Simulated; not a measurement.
Values are calculated unless marked as measured or tabulated.
No, configuration [Rn] 5f11.5 6d2.5 7s2 (fractional occupations, a model configuration). Level of theory: scalar-relativistic Kohn-Sham, r2SCAN, spin-unpolarised, spherical densities, finite nucleus; meta-GGA in the generalised Kohn-Sham scheme; Fermi nuclear charge, rms radius 5.9 fm (estimated from 0.836 A^(1/3) + 0.57 fm) (a radial shooting solver on a logarithmic mesh with Libxc functionals).

Unscreened Slater integrals over Kohn-Sham orbitals (eV).

| integral | value |
|---|---|
| F0(6d,6d) | 9.3245 |
| F2(6d,6d) | 4.6656 |
| F4(6d,6d) | 3.0173 |
| F0(6d,7s) | 8.0499 |
| G2(6d,7s) | 3.1947 |
| F0(6d,5f) | 12.169 |
| F2(6d,5f) | 3.2969 |
| F4(6d,5f) | 1.6179 |
| G1(6d,5f) | 1.4788 |
| G3(6d,5f) | 1.1617 |
| G5(6d,5f) | 0.89009 |
| F0(6d,6p) | 11.491 |
| F2(6d,6p) | 5.0004 |
| G1(6d,6p) | 5.2546 |
| G3(6d,6p) | 3.2550 |
| F0(7s,7s) | 7.3647 |
| F0(7s,5f) | 9.4463 |
| G3(7s,5f) | 0.40458 |
| F0(7s,6p) | 9.1103 |
| G1(7s,6p) | 0.87928 |
| F0(5f,5f) | 25.426 |
| F2(5f,5f) | 12.696 |
| F4(5f,5f) | 8.3351 |
| F6(5f,5f) | 6.1397 |
| F0(5f,6p) | 19.038 |
| F2(5f,6p) | 8.0259 |
| G2(5f,6p) | 4.7359 |
| G4(5f,6p) | 3.5727 |
| F0(6p,6p) | 16.478 |
| F2(6p,6p) | 8.9891 |

Derived for the open shells (J is the average intra-shell exchange parameter used in DFT+U). 5f: F4/F2 = 0.657, F6/F2 = 0.484, J = (286 F2 + 195 F4 + 250 F6)/6435 = 1.055 eV. 6d: Racah B = F2/49 - 5 F4/441 = 0.06101 eV, C = 35 F4/441 = 0.2395 eV, C/B = 3.93, F4/F2 = 0.647, J = (F2 + F4)/14 = 0.5488 eV.

The calculation behind this took 0.26 s of wall time on one thread (processor not recorded).
